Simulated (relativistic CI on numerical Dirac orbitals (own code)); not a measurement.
**Level scheme of Es XXVII**

Method of calculation: Dirac-Coulomb-Breit CI, KLI orbitals optimised for each configuration, QED by a radiative potential, unscaled Slater integrals (own radial code, finite nucleus).

Configuration list (outside the closed core [Kr] 4d10 4f14): 5s²5p⁶5d⁵, 5s²5p⁶5d⁴5f, 5s²5p⁵5d⁶, 5s²5p⁶5d⁴6p, 5s²5p⁶5d³5f6s, 5s²5p⁶5d³6s6p, 5s²5p⁶5d³6s², 5s²5p⁶5d²5f6s², 5s²5p⁶5d²6s²6p, 5p⁶5d⁷, 5p⁵5d⁸. Double excitations out of closed p, d and f shells are left out; levels of such configurations are missing from the list, as are those of other unlisted configurations, and high levels can miss mixing partners.

The lowest level is 5s²5p⁶5d⁵ ⁴P5/2, with 26 % of that term; Hund's rules for 5s²5p⁶5d⁵ give ⁶S with J = 5/2, of which the calculation keeps J, while another term leads.

| No. | Configuration | Term | J | E (eV) | % | Next component (%) |
| --- | --- | --- | --- | --- | --- | --- |
| 1 | 5s²5p⁶5d⁵ | ⁴P | 5/2 | 0.000 | 26 | 24 ²D |
| 2 | 5s²5p⁶5d⁵ | ⁶S | 5/2 | 13.342 | 36 | 22 ²F |
| 3 | 5s²5p⁶5d⁵ | ⁴G | 7/2 | 16.761 | 33 | 24 ²F |
| 4 | 5s²5p⁶5d⁵ | ⁴D | 3/2 | 17.113 | 39 | 29 ⁴P |
| 5 | 5s²5p⁶5d⁵ | ²H | 11/2 | 17.467 | 43 | 33 ⁴G |
| 6 | 5s²5p⁶5d⁵ | ²G | 9/2 | 18.690 | 31 | 29 ⁴G |
| 7 | 5s²5p⁶5d⁵ | ²D | 5/2 | 19.573 | 31 | 28 ⁴D |
| 8 | 5s²5p⁶5d⁵ | ⁴P | 1/2 | 20.347 | 43 | 29 ²S |
| 9 | 5s²5p⁶5d⁵ | ²F | 7/2 | 20.860 | 40 | 33 ²G |
| 10 | 5s²5p⁶5d⁵ | ²D | 3/2 | 25.083 | 61 | 21 ⁴F |
| 11 | 5s²5p⁶5d⁵ | ⁶S | 5/2 | 29.890 | 33 | 28 ²D |
| 12 | 5s²5p⁶5d⁵ | ⁴D | 7/2 | 32.318 | 52 | 41 ⁴G |
| 13 | 5s²5p⁶5d⁵ | ²I | 11/2 | 32.750 | 50 | 49 ⁴G |
| 14 | 5s²5p⁶5d⁵ | ⁴G | 9/2 | 33.211 | 61 | 36 ²G |
| 15 | 5s²5p⁶5d⁵ | ⁴D | 1/2 | 34.054 | 78 | 16 ²S |
| 16 | 5s²5p⁶5d⁵ | ²I | 13/2 | 34.456 | 100 |  |
| 17 | 5s²5p⁶5d⁵ | ⁴P | 3/2 | 34.564 | 53 | 34 ⁴F |
| 18 | 5s²5p⁶5d⁵ | ²F | 5/2 | 34.988 | 42 | 31 ⁴D |
| 19 | 5s²5p⁶5d⁵ | ²H | 9/2 | 36.600 | 52 | 47 ⁴F |
| 20 | 5s²5p⁶5d⁵ | ²G | 7/2 | 37.315 | 61 | 36 ²F |
| 21 | 5s²5p⁶5d⁵ | ⁴F | 5/2 | 37.484 | 64 | 26 ²D |
| 22 | 5s²5p⁶5d⁵ | ²D | 3/2 | 37.986 | 86 | 12 ⁴D |
| 23 | 5s²5p⁶5d⁵ | ⁴P | 1/2 | 39.367 | 43 | 38 ²P |
| 24 | 5s²5p⁶5d⁵ | ²G | 7/2 | 39.540 | 47 | 34 ²F |
| 25 | 5s²5p⁶5d⁵ | ²G | 9/2 | 41.854 | 79 | 11 ²H |
| 26 | 5s²5p⁶5d⁵ | ²P | 3/2 | 45.758 | 74 | 24 ²D |
| 27 | 5s²5p⁶5d⁵ | ²D | 5/2 | 46.601 | 75 | 12 ⁴D |
| 28 | 5s²5p⁶5d⁵ | ⁴P | 5/2 | 49.186 | 33 | 30 ²F |
| 29 | 5s²5p⁶5d⁵ | ²F | 7/2 | 51.647 | 29 | 28 ⁴F |
| 30 | 5s²5p⁶5d⁵ | ²D | 3/2 | 52.343 | 30 | 30 ⁴D |
| 31 | 5s²5p⁶5d⁵ | ²H | 11/2 | 52.391 | 56 | 27 ²I |
| 32 | 5s²5p⁶5d⁵ | ²G | 9/2 | 54.183 | 55 | 18 ⁴F |
| 33 | 5s²5p⁶5d⁵ | ²D | 5/2 | 55.447 | 62 | 22 ²F |
| 34 | 5s²5p⁶5d⁵ | ²G | 7/2 | 56.213 | 53 | 35 ²F |
| 35 | 5s²5p⁶5d⁵ | ²P | 1/2 | 58.279 | 51 | 35 ²S |
| 36 | 5s²5p⁶5d⁵ | ²D | 3/2 | 62.502 | 75 | 17 ²P |
| 37 | 5s²5p⁶5d⁵ | ²D | 5/2 | 70.718 | 40 | 23 ²F |
| 38 | 5p⁵5d⁶(3F) | ⁴G° | 11/2 | 134.520 | 40 | 40 ⁶F° |
| 39 | 5p⁵5d⁶(1D) | ²D° | 5/2 | 136.601 | 29 | 28 ⁴P° |
| 40 | 5p⁵5d⁶(3P) | ⁴D° | 7/2 | 136.840 | 37 | 19 ²F° |
| 41 | 5p⁵5d⁶(3F) | ⁴F° | 9/2 | 137.811 | 41 | 23 ⁶D° |
| 42 | 5p⁵5d⁶(1D) | ²P° | 1/2 | 140.356 | 39 | 22 ²S° |
| 43 | 5p⁵5d⁶(3F) | ²D° | 5/2 | 142.345 | 11 | 10 5s²5p⁶5d⁴5f ²F° |
| 44 | 5p⁵5d⁶(3P) | ⁴D° | 7/2 | 143.620 | 33 | 22 ²F° |
| 45 | 5p⁵5d⁶(1S) | ²P° | 3/2 | 144.897 | 22 | 18 ⁴P° |
| 46 | 5p⁵5d⁶(3P) | ²P° | 3/2 | 145.847 | 30 | 19 ⁴P° |
| 47 | 5d⁴(3P)5f | ⁴G° | 5/2 | 148.104 | 25 | 13 ²F° |
| 48 | 5p⁵5d⁶(5D) | ⁶F° | 9/2 | 149.664 | 49 | 17 ⁴F° |
| 49 | 5p⁵5d⁶(5D) | ⁶F° | 11/2 | 150.282 | 40 | 20 ²H° |
| 50 | 5p⁵5d⁶(5D) | ⁶D° | 7/2 | 151.213 | 20 | 19 ⁴F° |
| 51 | 5p⁵5d⁶(3G) | ⁴H° | 13/2 | 151.622 | 68 | 19 ⁴I° |
| 52 | 5p⁵5d⁶(5D) | ⁴P° | 5/2 | 151.833 | 21 | 17 ⁴F° |
| 53 | 5p⁵5d⁶(3F) | ²D° | 3/2 | 152.176 | 26 | 23 ⁴F° |
| 54 | 5p⁵5d⁶(3H) | ⁴H° | 9/2 | 152.877 | 20 | 18 ⁶D° |
| 55 | 5p⁵5d⁶(3G) | ²F° | 7/2 | 153.217 | 20 | 13 ⁴F° |
| 56 | 5s²5p⁵5d⁶ | ²F° | 7/2 | 153.534 | 15 | 13 5s²5p⁶5d⁴5f ⁴G° |
| 57 | 5p⁵5d⁶(1G) | ²F° | 5/2 | 154.466 | 18 | 17 ⁴G° |
| 58 | 5p⁵5d⁶(3P) | ⁴P° | 1/2 | 154.524 | 32 | 22 ⁴D° |
| 59 | 5p⁵5d⁶(3F) | ⁴D° | 3/2 | 154.938 | 22 | 21 ²D° |
| 60 | 5p⁵5d⁶(3H) | ⁴I° | 15/2 | 154.983 | 72 | 26 ²K° |
| 61 | 5p⁵5d⁶(3G) | ⁴G° | 11/2 | 155.378 | 30 | 27 ⁴H° |
| 62 | 5p⁵5d⁶(3H) | ²G° | 9/2 | 155.516 | 27 | 21 ⁴F° |
| 63 | 5p⁵5d⁶(3G) | ⁴H° | 13/2 | 156.064 | 43 | 39 ²I° |
| 64 | 5p⁵5d⁶(3G) | ⁴F° | 5/2 | 156.878 | 23 | 12 ⁴D° |
| 65 | 5p⁵5d⁶(3D) | ⁴D° | 7/2 | 156.970 | 34 | 18 ⁴F° |
| 66 | 5p⁵5d⁶(3F) | ⁴D° | 3/2 | 157.128 | 19 | 18 ²P° |
| 67 | 5s²5p⁵5d⁶ | ²F° | 7/2 | 157.754 | 15 | 13 ⁴G° |
| 68 | 5p⁵5d⁶(1F) | ²G° | 9/2 | 158.072 | 30 | 25 ⁴G° |
| 69 | 5p⁵5d⁶(3P) | ⁴D° | 5/2 | 158.288 | 30 | 15 ⁴P° |
| 70 | 5p⁵5d⁶(3D) | ⁴P° | 1/2 | 158.568 | 40 | 16 ²P° |

Energies count from the lowest computed level; ° marks odd parity. Percentages are summed over parent terms; the parents shown are those of the largest component, closed shells are left out there.

The mean weight of the leading LS term, summed over parents, in these 70 levels is 42 %, and that of the leading jj configuration (from the same eigenvectors) 88 %, so jj coupling describes them better and the LS labels are nominal.

At this charge energies of transitions that change n are usually good to better than 1 %, and those within a shell (Δn = 0) to a few per cent. Terms inside the open d or f shell come out 10 to 20 % too wide with unscaled integrals.

LS names give the leading component of a level, which can be under half, so a name can repeat, a term be missing and a line seem to break the LS rules.

Run time: the calculation behind this took 1.4 s of wall time on one thread of Arm Neoverse V2. The host was shared with other jobs, which can slow a run.
